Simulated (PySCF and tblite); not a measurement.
Results of a calculation; reference values are marked as such.
C₅H₄OS, numbered as in [O:1]=[CH:2][c:3]1[cH:4][cH:5][s:6][cH:7]1.

Search: ETKDG and KDG, MMFF94s, GFN2-xTB, 60 starts; geometries at GFN2-xTB. Weights use CAM-B3LYP-D3(BJ)/pcSseg-1 (IEF-PCM, chloroform) energies plus GFN2-xTB zero-point and thermal terms (modes under about 100 cm⁻¹ blended into free rotors). Symmetry numbers and mirror images are counted. Conformers within 3 kcal/mol (GFN2-xTB free energy) were kept, 7 at most. Programs: PySCF with density fitting and tblite.

Rotational constants are equilibrium values for the commonest isotopes; dipoles come from the energy level named and are polarised by its solvent model.

Torsions listed: O1–C2–C3–C4.

```tsv
conformer	shape	symmetry	weight %
1	0°	Cs	79.5
2	180°	Cs	20.5
```

Sets of constants, in random order:

```
set  A (MHz)  B (MHz)  C (MHz)  abs μa (D)  abs μb (D)  abs μc (D)
  P     6093     1551     1236        3.25        2.18        0.00
  Q     6932     1477     1217        3.51        1.40        0.00
```

(1) Match each set to its conformer.

## Answers

(1) P is conformer 2, Q is conformer 1.

Run time: the run behind this (11 atoms in its input) took 70 s of wall time on one thread of Arm Neoverse V2. The host was shared with other jobs.
